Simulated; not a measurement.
Reactions of `BB(N)[SiH3]`.

Program: an electronic-structure code. Geometries: PBE0-D4/def2-TZVP. ΔE: electronic, gas phase. CCSD(T)/CBS is the MP2 limit (def2-TZVPP, def2-QZVPP) plus CCSD(T) − MP2 in def2-TZVPP, frozen cores. This one scheme is used for every species, atoms too. No spin–orbit coupling; open shells (•) take unrestricted orbitals. Spin–orbit coupling would lower the free atoms: a little for B, Si. def2 core potentials past Kr. For Ge, Sn outer-core shells are correlated without core-valence functions, so the limit isn't a true one: a few kJ/mol of doubt a bond, and 10 to 20 or more in all where bonds break to atoms. Scalar relativity is left out up to krypton. One conformer a species, not always the lowest.

**Question.** Order these by ΔE at CCSD(T)/CBS, lowest first. (Best estimate.)
A. `BB(N)[SiH3]` → 2 B• + 7 H• + N• + Si•
B. `BB(N)[SiH3]` + PH₃ → `[SiH3]P` + `BBN`
C. `BB(N)[SiH3]` + `NC(F)S` → `NC(F)([SiH3])S` + `BBN`
D. `BB(N)[SiH3]` + `[SnH4]` → `B[B]([SiH3])[SnH3]` + NH₃
E. `BB(N)[SiH3]` + `S[CH2][GeH3]` → `[SiH3]S[CH2][GeH3]` + `BBN`
F. `BB(N)[SiH3]` + CH₃OH → `COB(N)[SiH3]` + BH₃
G. `BB(N)[SiH3]` → `BBN` + `[SiH2]`
H. `BB(N)[SiH3]` + H–F → `NB(F)[SiH3]` + BH₃

**Answer.** H (-136.2 kJ/mol), F (-123.2 kJ/mol), E (-65.2 kJ/mol), B (-28.6 kJ/mol), C (+3.0 kJ/mol), D (+84.3 kJ/mol), G (+226.9 kJ/mol), A (+3644.5 kJ/mol).

Largest T1 diagnostic: 0.016, for `B[B]([SiH3])[SnH3]`.

Wall times of runs on species here (2 to 13 atoms): PBE0-D4/def2-TZVPP single point (17 runs), 0.15 to 4.5 s each; PBE0-D4/def2-TZVP vibrational analysis (16 runs), 0.9 s to 4 min each. They ran on 2 to 4 threads of various AMD EPYC, Arm Neoverse and Intel Xeon processors (where recorded). Some hosts were shared with other jobs. The program was a development build.
